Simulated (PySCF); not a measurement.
Hf(C5H4BH2)Cl3, C₅H₆BCl₃Hf (singlet state).
SMILES: `B[c-]12->[Hf+]345([Cl])([Cl])([Cl])<-[cH]([cH]->3[cH]->41)[cH]->52`

The closed-shell ground state was solved at several levels (PySCF, density fitting, gas phase). Isolated species at its PBE0-D3(BJ)/def2-SVP geometry, gas phase. Atoms past krypton carry effective core potentials; spin–orbit coupling is left out.

```json
{"level": "B3LYP/pcSseg-1 (def2-TZVP on Hf)", "basis functions": "244", "total energy (Eh)": "-1647.8717", "HOMO (eV)": "-7.98", "LUMO (eV)": "-2.95", "gap (eV)": "5.03", "dipole (D)": "3.91"}
{"level": "PBE0/pcSseg-1 (def2-TZVP on Hf)", "basis functions": "244", "total energy (Eh)": "-1647.0714", "HOMO (eV)": "-8.25", "LUMO (eV)": "-2.82", "gap (eV)": "5.43", "dipole (D)": "4.00"}
```

(1) Estimate the row for B3LYP/def2-SVPD, a basis of 284 functions; the other rows only guide the guess.

(2) Over all these levels, which gives the widest orbital gap and which the narrowest?

(3) How far do the dipole and the HOMO energy spread over the levels?

Results:

(1) Total energy -1647.3667 Eh, HOMO -7.98 eV, LUMO -2.98 eV, gap 5.00 eV, dipole 3.93 D.

(2) PBE0/pcSseg-1 (def2-TZVP on Hf) (global hybrid, 25 % exact exchange) has the widest, 5.43 eV, and B3LYP/def2-SVPD (global hybrid, 20 % exact exchange) the narrowest, 5.00 eV. Functional and basis both differ between the two, so the spread mixes both effects.

(3) The dipole runs from 3.91 to 4.00 D (mean 3.95 D) and the HOMO from -8.25 to -7.98 eV.

Wall-clock times with 16 atoms in the input: B3LYP/pcSseg-1 Hf:def2-TZVP NMR shielding, 65 s; PBE0/pcSseg-1 Hf:def2-TZVP NMR shielding, 85 s; TDDFT B3LYP/def2-SVPD, 8.9 min. They ran on one thread of Arm Neoverse V1. Each time covers all that its run computed. The hosts were shared with other jobs, which can slow a run.
